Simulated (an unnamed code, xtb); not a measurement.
GFN2-xTB against B3LYP (VWN5)-D3(BJ) for Sb2Te, multiplicity 1. Each level is taken at its own relaxed geometries (xtb for GFN2-xTB; the unnamed code for the rest; where no basis is named, def2-TZVP with def2 ECPs; DFT functionals carry a dispersion term only where D3 is named).

The structure compared is the lowest at B3LYP (VWN5)-D3(BJ) among those that both levels reach and that pass the checks made (modes over 15 cm⁻¹, clear bonding, no singlet with degenerate open orbitals and, where defined, T1 under 0.022 for singlets or 0.03 for open shells and <S²> within 0.1 of the pure value). Its geometry at B3LYP (VWN5)-D3(BJ):

```xyz
3

Sb     1.5549     0.0740     0.0000
Sb    -0.7134     1.3836     0.0000
Te    -0.8416    -1.4576     0.0000
```
Charge 0, spin multiplicity 1.

```csv
quantity,GFN2-xTB,B3LYP (VWN5)-D3(BJ),GFN2-xTB − B3LYP (VWN5)-D3(BJ)
mean Sb–Sb bond (Å),2.619,2.619,0.000
mean Sb–Te bond (Å),2.799,2.844,-0.045
highest mode (cm⁻¹),241,247,-7
harmonic zero-point energy (kcal/mol),0.74,0.74,0.00
```

From some starts the two end differently, for example:
- zigzag chain, atoms in the order Te-Sb-Sb: GFN2-xTB gives planar, 3 bonds (2 Sb with 2 neighbours, 1 Te with 2 neighbours) (C2v minimum); B3LYP (VWN5)-D3(BJ) gives network as at the start; a linear chain Te–Sb–Sb (C∞v minimum, +24.3 kcal/mol above the structure compared). B3LYP (VWN5)-D3(BJ) reaches the first structure from another start.

The ab initio and DFT runs are restricted. Only some starts were tried; other isomers or loose complexes may lie lower. Modes are matched by rank, not by symmetry. 

B3LYP (VWN5)-D3(BJ) is itself an approximate functional, so these are differences between two approximations. Differences are taken before rounding.
Spin–orbit coupling is left out, which matters for heavy atoms. The multiplicity was held at 1; other spin states were not compared, and one may lie lower.
Bonds are judged by distance (1.2 times the sum of covalent radii, 1.32 for bridging hydrogen, 1.5 where pieces are held stiffly; atoms across a flat four-ring of two O, N, S or halogen bridges, and doubly bridged s-block atoms, are not joined).
